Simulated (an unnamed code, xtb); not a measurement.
One start, two levels: GeH5Si (intended: SMILES [SiH2][GeH3]), every atom displaced at random, sigma 0.20 A.

```xyz
7

Si    -0.0717     1.1387    -0.9756
Ge    -0.1054    -0.8927     0.6521
H     -0.8798     1.9991    -1.3229
H      1.5907     1.0490    -1.7745
H      1.1642    -0.2946     1.9899
H     -2.0146    -1.0936     1.1443
H      0.3168    -1.9060     0.2867
```
Charge 0, spin multiplicity 2.

With GFN2-xTB (xtb) the first stationary point (minimum) lies 5.80 eV below the start; the intended bonds are there; point group C1.

### Question
What does r2SCAN0/def2-TZVP, unrestricted as run in the unnamed code give from the same start?

### Answer
The same connectivity: the first stationary point (minimum) lies 6.26 eV below the start; the intended bonds are there; point group Cs.
Bond lengths (Å): Si1–Ge2 2.361, Si1–H3 1.482, Si1–H4 1.482, Ge2–H5 1.533, Ge2–H6 1.529, Ge2–H7 1.529; angles (°): Ge2–Si1–H3 113.6, Ge2–Si1–H4 113.6, H3–Si1–H4 109.9, Si1–Ge2–H5 112.2, Si1–Ge2–H6 109.7, Si1–Ge2–H7 109.7, H5–Ge2–H6 108.3, H5–Ge2–H7 108.3, H6–Ge2–H7 108.6. GFN2-xTB: This xTB method has no spin polarisation; the multiplicity only sets the occupations.
r2SCAN0: Another start of this set ends 0.261 eV lower at this level ([SiH3][GeH2]; Cs).
r2SCAN0: <S²> = 0.76. Bonds are judged by distance (1.2 times the sum of covalent radii, 1.32 for bridging hydrogen, 1.5 where pieces are held stiffly; atoms across a flat four-ring of two O, N, S or halogen bridges, and doubly bridged s-block atoms, are not joined).
